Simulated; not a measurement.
Nudged elastic band run: F3H3OSZr

The input (input.yaml):

```yaml
crystal:
  periodic: [false, false, false]
  atoms:
    - { symbol: Zr, position_ang: [-0.025696, -0.051348, 0.060993] }
    - { symbol: O, position_ang: [-0.313933, -0.02396, 1.99847] }
    - { symbol: H, position_ang: [-0.776468, 0.53907, 2.640023] }
    - { symbol: F, position_ang: [1.739905, 0.489839, -0.505257] }
    - { symbol: F, position_ang: [-1.105621, 1.434786, -0.506353] }
    - { symbol: F, position_ang: [-0.861743, -1.537426, -0.859178] }
    - { symbol: S, position_ang: [1.600186, -2.454506, 1.03803] }
    - { symbol: H, position_ang: [0.567224, -3.324754, 0.861042] }
    - { symbol: H, position_ang: [1.214645, -2.172303, 2.313829] }
basis:
  gaussian: { orbitals: def2-SVP }
hamiltonian:
  xc: revpbe
  dispersion: d4
neb:
  order_check: false
  images: 7
  f_tol: 0.05
  max_iterations: 60
  final_atoms:
    - { symbol: Zr, position_ang: [0.22245934, -0.55041444, -0.06143319] }
    - { symbol: O, position_ang: [0.51364197, 0.08525787, 2.25405313] }
    - { symbol: H, position_ang: [-0.25754973, 0.60933231, 2.55160617] }
    - { symbol: F, position_ang: [1.5918305, 0.73728216, -0.43792565] }
    - { symbol: F, position_ang: [-1.49727523, 0.20331036, 0.4081954] }
    - { symbol: F, position_ang: [-0.22686363, -1.32654993, -1.7560587] }
    - { symbol: S, position_ang: [0.97492018, -2.66654213, 1.06809432] }
    - { symbol: H, position_ang: [0.23884413, -3.45199871, 0.23231413] }
    - { symbol: H, position_ang: [0.47849145, -0.74027947, 2.7827534] }
  initial_path:
    images:
      - { positions_ang: [[-0.025696, -0.051348, 0.060993], [-0.313933, -0.02396, 1.99847], [-0.776468, 0.53907, 2.640023], [1.739905, 0.489839, -0.505257], [-1.105621, 1.434786, -0.506353], [-0.861743, -1.537426, -0.859178], [1.600186, -2.454506, 1.03803], [0.567224, -3.324754, 0.861042], [1.214645, -2.172303, 2.313829]] }
      - { positions_ang: [[-0.01851256, -0.03712539, 0.04693212], [-0.23761522, -0.02104685, 2.10501634], [-0.8122295, 0.33004869, 2.66883342], [1.77325438, 0.37040616, -0.54031411], [-1.06118929, 1.48239213, -0.54154723], [-0.87751545, -1.55459456, -0.81212101], [1.57221821, -2.40549645, 1.00201387], [0.6016389, -3.34646231, 0.83689839], [1.09844954, -1.91872343, 2.27588721]] }
      - { positions_ang: [[-0.01132912, -0.02290278, 0.03287125], [-0.16129745, -0.01813369, 2.21156269], [-0.847991, 0.12102738, 2.69764383], [1.80660377, 0.25097333, -0.57537122], [-1.01675759, 1.52999826, -0.57674145], [-0.8932879, -1.57176311, -0.76506403], [1.54425042, -2.35648689, 0.96599775], [0.63605379, -3.36817063, 0.81275477], [0.98225408, -1.66514386, 2.23794542]] }
      - { positions_ang: [[-0.00414568, -0.00868017, 0.01881037], [-0.08497967, -0.01522054, 2.31810903], [-0.8837525, -0.08799394, 2.72645425], [1.83995315, 0.13154049, -0.61042834], [-0.97232588, 1.57760439, -0.61193568], [-0.90906035, -1.58893167, -0.71800704], [1.51628262, -2.30747734, 0.92998162], [0.67046869, -3.38987894, 0.78861116], [0.86605862, -1.41156429, 2.20000363]] }
      - { positions_ang: [[0.00303776, 0.00554244, 0.00474949], [-0.0086619, -0.01230739, 2.42465538], [-0.919514, -0.29701525, 2.75526466], [1.87330253, 0.01210766, -0.64548545], [-0.92789418, 1.62521052, -0.64712991], [-0.9248328, -1.60610023, -0.67095005], [1.48831483, -2.25846779, 0.8939655], [0.70488359, -3.41158725, 0.76446755], [0.74986316, -1.15798471, 2.16206184]] }
      - { positions_ang: [[0.05789316, -0.13344678, -0.01179618], [0.12191407, 0.01208393, 2.38200481], [-0.75402293, -0.07042836, 2.70435004], [1.80293453, 0.19340128, -0.5935955], [-1.07023944, 1.26973548, -0.38329858], [-0.75034051, -1.53621266, -0.94222722], [1.35996617, -2.36048637, 0.9374977], [0.58837372, -3.42169012, 0.63142919], [0.68202023, -1.0535584, 2.31723473]] }
      - { positions_ang: [[0.11274855, -0.272436, -0.02834185], [0.25249004, 0.03647524, 2.33935425], [-0.58853186, 0.15615853, 2.65343541], [1.73256652, 0.37469491, -0.54170555], [-1.2125847, 0.91426044, -0.11946725], [-0.57584821, -1.46632508, -1.21350438], [1.23161751, -2.46250496, 0.98102991], [0.47186386, -3.43179298, 0.49839084], [0.61417731, -0.94913209, 2.47240762]] }
      - { positions_ang: [[0.16760395, -0.41142522, -0.04488752], [0.38306601, 0.06086655, 2.29670369], [-0.4230408, 0.38274542, 2.60252079], [1.66219851, 0.55598853, -0.4898156], [-1.35492996, 0.5587854, 0.14436407], [-0.40135592, -1.39643751, -1.48478154], [1.10326884, -2.56452355, 1.02456211], [0.35535399, -3.44189585, 0.36535248], [0.54633438, -0.84470578, 2.62758051]] }
      - { positions_ang: [[0.22245934, -0.55041444, -0.06143319], [0.51364197, 0.08525787, 2.25405313], [-0.25754973, 0.60933231, 2.55160617], [1.5918305, 0.73728216, -0.43792565], [-1.49727523, 0.20331036, 0.4081954], [-0.22686363, -1.32654993, -1.7560587], [0.97492018, -2.66654213, 1.06809432], [0.23884413, -3.45199871, 0.23231413], [0.47849145, -0.74027947, 2.7827534]] }
```

Launched with:

```bash
$ dft run input.yaml --threads 4 --pin off --max-ram 5120MiB --backend cpu --events-out ev --progress --plain --runs-dir out
```

Output, in part (warnings, iteration lines, the closing report on the highest movable image, with atoms numbered from 0):

```
NEB end point (image 0): max|allowed force component| = 1.616e-2 eV/Å (the criterion of neb.relax_end_points is 1.000e-2)
NEB end point (image 8): max|allowed force component| = 2.219e-2 eV/Å (the criterion of neb.relax_end_points is 1.000e-2)
NEB iter   1: max|band force component| = 7.950e0 eV/Å  barrier→ = 2.1296 eV  barrier← = 2.1087 eV  Δτ_max = 0.2000 Å  (269 SCF iters)
NEB iter   2: max|band force component| = 1.325e0 eV/Å  barrier→ = 0.9911 eV  barrier← = 0.9701 eV  Δτ_max = 0.2000 Å  (244 SCF iters)
NEB iter   3: max|band force component| = 8.332e-1 eV/Å  barrier→ = 0.6431 eV  barrier← = 0.6222 eV  Δτ_max = 0.2000 Å  (233 SCF iters)
NEB iter   4: max|band force component| = 7.497e-1 eV/Å  barrier→ = 0.4974 eV  barrier← = 0.4765 eV  Δτ_max = 0.2000 Å  (228 SCF iters)
NEB iter   5: max|band force component| = 9.972e-1 eV/Å  barrier→ = 0.4574 eV  barrier← = 0.4365 eV  Δτ_max = 0.0983 Å  (230 SCF iters)
NEB iter   6: max|band force component| = 7.687e-1 eV/Å  barrier→ = 0.4676 eV  barrier← = 0.4467 eV  Δτ_max = 0.0995 Å  (216 SCF iters)
NEB iter   7: max|band force component| = 4.422e-1 eV/Å  barrier→ = 0.4269 eV  barrier← = 0.4060 eV  CI = image 3  Δτ_max = 0.1009 Å  (215 SCF iters)
NEB iter   8: max|band force component| = 2.387e-1 eV/Å  barrier→ = 0.4162 eV  barrier← = 0.3953 eV  CI = image 3  Δτ_max = 0.0996 Å  (210 SCF iters)
NEB iter   9: max|band force component| = 2.009e-1 eV/Å  barrier→ = 0.4121 eV  barrier← = 0.3912 eV  CI = image 3  Δτ_max = 0.0369 Å  (210 SCF iters)
NEB iter  10: max|band force component| = 9.415e-2 eV/Å  barrier→ = 0.4100 eV  barrier← = 0.3891 eV  CI = image 3  Δτ_max = 0.0824 Å  (209 SCF iters)
NEB iter  11: max|band force component| = 1.271e-1 eV/Å  barrier→ = 0.4081 eV  barrier← = 0.3872 eV  CI = image 3  Δτ_max = 0.0411 Å  (211 SCF iters)
NEB iter  12: max|band force component| = 1.151e-1 eV/Å  barrier→ = 0.4076 eV  barrier← = 0.3867 eV  CI = image 3  Δτ_max = 0.0226 Å  (208 SCF iters)
NEB iter  13: max|band force component| = 3.647e-2 eV/Å  barrier→ = 0.4072 eV  barrier← = 0.3863 eV  CI = image 3  Δτ_max = 0.0000 Å  (435 SCF iters)
Total energy: -22355.72365430 eV, -821.5576910418 hartree
Atom 0 at     0.182143    -0.247739    -0.052729 Å, force    -0.015493    -0.035665    -0.017202 eV/Å
Atom 1 at     0.009026    -0.247248     2.061710 Å, force    -0.003198    -0.017314     0.020599 eV/Å
Atom 2 at    -0.603948     0.140071     2.713880 Å, force     0.008492     0.010534    -0.006242 eV/Å
Atom 3 at     1.767043     0.528270    -0.790271 Å, force     0.002269    -0.002620    -0.000611 eV/Å
Atom 4 at    -1.105105     1.180330    -0.057475 Å, force    -0.003251     0.007113    -0.002810 eV/Å
Atom 5 at    -0.697753    -1.497206    -1.210543 Å, force     0.006296     0.021497     0.009509 eV/Å
Atom 6 at     1.459168    -2.392322     1.217132 Å, force     0.009425     0.011138     0.016102 eV/Å
Atom 7 at     0.400062    -3.229042     1.024139 Å, force     0.000145     0.009172    -0.009185 eV/Å
Atom 8 at     0.627863    -1.335716     2.135757 Å, force    -0.004685    -0.003856    -0.010160 eV/Å
Dipole moment:    -0.307396    -0.061057     0.601332 e Å
```

It converged. A vibrational analysis at the climbing image gives one clearly imaginary mode, 754i cm⁻¹: a first-order saddle point. The orbitals stay closed-shell, which can raise the energy where a bond breaks towards radicals; this wasn't checked here.

Final band (atoms are numbered from 1 in the order of the input):

| image | path coordinate (Å) | energy (kJ/mol) | S7–H9 (Å) | O2–H9 (Å) |
| --- | --- | --- | --- | --- |
| 0 | 0.00 | 0.0 | 1.36 | 2.66 |
| 1 | 0.50 | 3.4 | 1.37 | 2.16 |
| 2 | 1.01 | 16.5 | 1.40 | 1.72 |
| 3 | 1.51 | 39.3 | 1.63 | 1.25 |
| 4 | 2.00 | 20.7 | 2.07 | 1.02 |
| 5 | 2.48 | 13.8 | 2.28 | 1.00 |
| 6 | 2.97 | 8.9 | 2.37 | 0.99 |
| 7 | 3.45 | 4.1 | 2.48 | 0.98 |
| 8 | 3.93 | 2.0 | 2.63 | 0.98 |

Time of the run: 2.3 min on 4 threads of Intel(R) Xeon(R) CPU @ 2.80GHz (Skylake/Cascade Lake) (shared host), peak memory 0.2 GiB.
